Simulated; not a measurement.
Reactions of `F[SiH2]N[SiH2][SiH3]`.

Gas-phase electronic energies from the program, PBE0-D4/def2-TZVP geometries. CCSD(T)/CBS adds triple-zeta CCSD(T) − MP2 to the extrapolated MP2 energy (def2 sets, frozen cores). This one scheme is used for every species. DFT in def2-TZVPP. def2 core potentials past Kr. For Ge, Sn outer-core shells are correlated without core-valence functions, which leaves a few kJ/mol of doubt a bond. Scalar relativity is left out up to krypton. Each species was taken in one conformer, which may not be the lowest.

```json
{"reaction": "`F[SiH2]N[SiH2][SiH3]` + `CO[SiH2][NH][GeH3]` → `[SiH3][SiH2][NH][GeH3]` + `CO[SiH2]N[SiH2]F`", "r2SCAN-D4 (kJ/mol)": "2", "B2PLYP (kJ/mol)": "1", "CCSD(T)/CBS(def2) (kJ/mol)": "2"}
{"reaction": "`F[SiH2]N[SiH2][SiH3]` + `CBO` → `CBO[SiH2][SiH3]` + `N[SiH2]F`", "r2SCAN-D4 (kJ/mol)": "-25", "B2PLYP (kJ/mol)": "-26", "CCSD(T)/CBS(def2) (kJ/mol)": "-24"}
{"reaction": "`F[SiH2]N[SiH2][SiH3]` + `CC=O` → `O=C[SiH2]F` + `CN[SiH2][SiH3]`", "r2SCAN-D4 (kJ/mol)": "181", "B2PLYP (kJ/mol)": "179", "CCSD(T)/CBS(def2) (kJ/mol)": "180"}
{"reaction": "`F[SiH2]N[SiH2][SiH3]` + `C#COC` → `CO[SiH2]N[SiH2]F` + `C#C[SiH3]`", "r2SCAN-D4 (kJ/mol)": "-214", "B2PLYP (kJ/mol)": "-228", "CCSD(T)/CBS(def2) (kJ/mol)": "-233"}
{"reaction": "`F[SiH2]N[SiH2][SiH3]` + `CB(F)[SiH3]` → `FB([SiH3])C[SiH3]` + `F[SiH2]N[SiH3]`", "r2SCAN-D4 (kJ/mol)": "-8", "B2PLYP (kJ/mol)": "-13", "CCSD(T)/CBS(def2) (kJ/mol)": "-14"}
{"reaction": "`F[SiH2]N[SiH2][SiH3]` + `C[SiH2]O` → `C[SiH](O)[SiH3]` + `F[SiH2]N[SiH3]`", "r2SCAN-D4 (kJ/mol)": "4", "B2PLYP (kJ/mol)": "3", "CCSD(T)/CBS(def2) (kJ/mol)": "3"}
{"reaction": "`F[SiH2]N[SiH2][SiH3]` + `[BH2][SnH2][CH2]F` → `[BH2][SnH2][SiH2][SiH3]` + `FCN[SiH2]F`", "r2SCAN-D4 (kJ/mol)": "-1", "B2PLYP (kJ/mol)": "8", "CCSD(T)/CBS(def2) (kJ/mol)": "7"}
{"reaction": "`F[SiH2]N[SiH2][SiH3]` + `[SH][Ge]([Cl])([Cl])[Cl]` → `[SiH3][SiH2]N[SiH2]Cl` + `[F][Ge]([SH])([Cl])[Cl]`", "r2SCAN-D4 (kJ/mol)": "47", "B2PLYP (kJ/mol)": "54", "CCSD(T)/CBS(def2) (kJ/mol)": "52"}
{"reaction": "`F[SiH2]N[SiH2][SiH3]` + `O[SiH2]S` → `[SiH3][SiH2]O[SiH2]S` + `N[SiH2]F`", "r2SCAN-D4 (kJ/mol)": "-49", "B2PLYP (kJ/mol)": "-50", "CCSD(T)/CBS(def2) (kJ/mol)": "-49"}
{"reaction": "`F[SiH2]N[SiH2][SiH3]` + `CC(C)=O` → `C[SiH2]N[SiH2]F` + `CC(=O)[SiH3]`", "r2SCAN-D4 (kJ/mol)": "4", "B2PLYP (kJ/mol)": "0", "CCSD(T)/CBS(def2) (kJ/mol)": "1"}
```

Largest T1 diagnostic: 0.015, for `CC(=O)[SiH3]`.

Wall times of runs on species here (6 to 14 atoms): PBE0-D4/def2-TZVPP single point (28 runs), 0.75 to 15 s each on 2 to 4 threads, plus one NVIDIA H100 GPU for 2 of the runs; r2SCAN-D4/def2-TZVPP single point (28 runs), 1.5 to 17 s each on 2 to 4 threads, plus one NVIDIA H100 GPU for 2 of the runs; CCSD(T)/def2-TZVPP single point (28 runs), 2 s to 18 min each on 2 to 4 threads, plus one NVIDIA H100 GPU for 3 of the runs; PBE0-D4/def2-TZVP vibrational analysis (20 runs), 21 s to 6.3 min each on 2 to 4 threads, plus one NVIDIA H100 GPU for one of the runs. They ran on various AMD EPYC, Arm Neoverse and Intel Xeon processors (where recorded). Some hosts and some GPUs were shared, and the program was a development build.
